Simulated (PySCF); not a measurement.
## MHg cations for M along the halogens

HF with double-zeta basis sets in PySCF, for the lowest determinant that a PBE0 search found; no spin–orbit coupling. De refers to high-spin ground-configuration atoms (the charge goes to the atom of lower measured ionisation energy or higher electron affinity, which is not always the lowest computed limit). A positive dipole points towards Hg; it is taken about the centre of mass and depends on that origin.

```csv
M,basis,reference,charged atom,state (unpaired electrons),Re (Å),ωe (cm⁻¹),De (eV),μ (D)
F,def2-SVP,RHF,Hg+,singlet (closed shell),1.920,655,-0.55,5.48
Cl,def2-SVP,RHF,Hg+,singlet (closed shell),2.290,381,0.29,4.08
I,def2-SVP,RHF,Hg+,singlet (closed shell),2.620,190,0.44,4.25
At,def2-SVP,RHF,At+,singlet (closed shell),2.721,154,n/a,4.70
```

The shortest bond is that of HgF⁺ (1.920 Å), the longest that of HgAt⁺ (2.721 Å).

Down a group the atoms grow and get heavier, so bonds lengthen and wavenumbers fall; this series shows no clear exception.

Spin–orbit coupling is left out, which matters for elements this heavy, above all for dissociation energies. For an ion De counts to the pair picked by the measured ionisation energies or electron affinities, which need not be the lowest pair at this level. Where the molecule has an RHF reference, its open-shell atoms are computed with UHF. Hartree–Fock leaves out correlation, which carries a large part of most bond energies and some tenths to 1 eV of ionisation energies. A negative De means that the minimum lies above the separated atoms at that level.
